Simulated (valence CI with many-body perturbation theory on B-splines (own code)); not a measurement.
# Th77+: what the settings do

Calculated by valence CI with perturbative core correlation (CI+MBPT): three valence electrons over a frozen Dirac-Fock core [Ne], a basis of 6 s, 6 p, 5 d, 3 f, 1 g functions for each j, with the one-electron correlation potential Σ1 (screened to all orders), the two-electron term Σ2, the three-electron term Σ3, Breit, model QED; selected single and double excitations, second order for the rest, scaled by the run's own slope (own B-spline code, finite nucleus).

The last digits are not significant, and no measured levels were compared; by estimate large intervals hold to a few tenths of a per cent, small ones and those within an open d or f shell to about a per cent.

The reference run has the lowest level (3s^2 3p1/2) J=1/2 and an ionisation energy of 10972.3 eV. Its largest variational space holds 2865 state functions.

Levels are named by their leading jj configuration (3d3/2^4 stands for four electrons in 3d with j = 3/2), which in mixed levels can hold well under half, so a name can repeat and another be missing. Letters in brackets count levels of one name in rising energy.

Changed runs:
A. scale of Σ1 1 → 0; scale of Σ2 1 → 0; three-electron term on → off
B. QED terms on → off
C. lowest core n in screening and Σ2 1 → 4
D. box radius (bohr) 1.0806 → 0.31 (bad on purpose)

Excitation energies of the reference run in cm⁻¹, and shifts in cm⁻¹:

| Level | Reference | A | B |
| --- | --- | --- | --- |
| (3s 3p1/2^2) J=1/2 | 1883190 | +3523 | +75268 |
| (3s^2 3p3/2) J=3/2 | 7618020 | -3938 | -3650 |
| (3s 3p1/2 3p3/2) J=3/2 [a] | 9169280 | -3246 | +70010 |
| (3s 3p1/2 3p3/2) J=5/2 | 9364500 | -1637 | +70315 |
| (3s 3p1/2 3p3/2) J=3/2 [b] | 9547560 | -313 | +55043 |
| (3s 3p1/2 3p3/2) J=1/2 | 9679830 | +2980 | +71019 |
| (3s^2 3d3/2) J=3/2 | 10077200 | +5608 | +31430 |
| (3s 3p1/2 3d3/2) J=3/2 [a] | 11317600 | +1226 | +97176 |
| (3p1/2^2 3p3/2) J=3/2 | 11482500 | +4406 | +124044 |
| (3s 3p1/2 3d3/2) J=5/2 | 11539800 | +3122 | +89095 |
| (3s^2 3d5/2) J=5/2 | 11581800 | +764 | +11143 |
| (3s 3p1/2 3d3/2) J=1/2 | 11828500 | +7120 | +89049 |
| Ionisation energy (eV) | 10972.3 | -1.3 | +1.4 |

Run C: It gave no result: the setting left no core shell for the response of the core. The program said: "need at least one array to concatenate".

Run D: It gave no result. The program said: "need at least one array to concatenate".

Time and hardware: 5 timed runs behind this (2 unconverged or failed) lasted 2.8 to 6.3 s of wall time each (median 6 s), on one thread of Intel Xeon 6975P-C (Granite Rapids). The hosts were shared with other jobs, which can slow a run.
